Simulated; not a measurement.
Reactions of C2H3BClNO, SMILES `CB(Cl)N=C=O`.

Computed with an electronic-structure code on PBE0-D4/def2-TZVP structures; ΔE is electronic, products minus reactants. CCSD(T)/CBS is the MP2 limit (def2-TZVPP, def2-QZVPP) plus CCSD(T) − MP2 in def2-TZVPP, frozen cores. This one scheme is used for every species. DFT in def2-TZVPP. For Ga, Se outer-core shells are correlated without core-valence functions, which leaves a few kJ/mol of doubt a bond. Scalar relativity is left out up to krypton. Each species was taken in one conformer, which may not be the lowest.

```
                                                           reaction  PBE-D4 (kJ/mol)  r2SCAN-D4 (kJ/mol)  CCSD(T)/CBS(def2) (kJ/mol)
`CB(Cl)N=C=O` + `[SiH3]N[SiH3]` → `CB(Cl)N([SiH3])[SiH3]` + `N=C=O`               -6                  -2                          -8
`CB(Cl)N=C=O` + `[BH2][GaH][CH3]` → `BB(C)Cl` + `[CH3][GaH][N]=C=O`               13                   8                           3
                      `CB(Cl)N=C=O` + CH₃NH₂ → `CNB(C)Cl` + `N=C=O`              -34                 -32                         -35
          `CB(Cl)N=C=O` + `O[SiH](S)S` → `CS[SiH](O)S` + `O=C=NBCl`               62                  67                          64
                              `CB(Cl)N=C=O` + H₂ → `CBCl` + `N=C=O`               91                  93                          87
                     `CB(Cl)N=C=O` + H₂Se → `CB(Cl)[SeH]` + `N=C=O`               30                  35                          31
            `CB(Cl)N=C=O` + `OC[SiH2]F` → `COC[SiH2]F` + `O=C=NBCl`               97                 101                         100
```

Largest T1 diagnostic: 0.018, for `N=C=O`.

Wall times of runs on species here (2 to 15 atoms): PBE-D4/def2-TZVPP single point (18 runs), 0.1 to 11 s each on 2 to 4 threads, plus one NVIDIA H100 GPU for one of the runs; PBE0-D4/def2-TZVP vibrational analysis (16 runs), 0.15 s to 5.3 min each on 2 to 4 threads, plus one NVIDIA H100 GPU for one of the runs. They ran on various AMD EPYC, Arm Neoverse and Intel Xeon processors (where recorded). Some hosts and some GPUs were shared with other jobs. The program was a development build.
